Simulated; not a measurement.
Values are calculated unless marked as measured or tabulated.
The calcium ion Ca3+, configuration [He] 2s2 2p5.75 3s2 3p5.25 (fractional occupations, a model configuration). Code: a radial shooting solver on a logarithmic mesh with Libxc functionals. Model: Dirac Kohn-Sham, LDA (Slater exchange, Perdew-Wang correlation), spin-unpolarised, spherical densities, finite nucleus; open shells fill j = l - 1/2 first; Fermi nuclear charge, rms radius 3.4776 fm.

Unscreened Slater integrals over Kohn-Sham orbitals (eV). Large and small components are both included.

integral          value
F0(3p3/2,3p3/2)  20.581
F2(3p3/2,3p3/2)  10.377
F0(3p3/2,3p1/2)  20.638
G2(3p3/2,3p1/2)  10.401
F0(3p3/2,3s1/2)  21.240
G1(3p3/2,3s1/2)  14.140
F0(3p3/2,2p3/2)  27.936
F2(3p3/2,2p3/2)  5.4130
G0(3p3/2,2p3/2)  2.1600
G2(3p3/2,2p3/2)  2.2241
F0(3p1/2,3p1/2)  20.696
F0(3p1/2,3s1/2)  21.303
G1(3p1/2,3s1/2)  14.182
F0(3p1/2,2p3/2)  28.078
G2(3p1/2,2p3/2)  2.2275
F0(3s1/2,3s1/2)  21.974
F0(3s1/2,2p3/2)  29.192
G1(3s1/2,2p3/2)  2.3931
F0(2p3/2,2p3/2)  76.207
F2(2p3/2,2p3/2)  35.639

The calculation behind this took 0.08 s on one thread (processor not recorded).
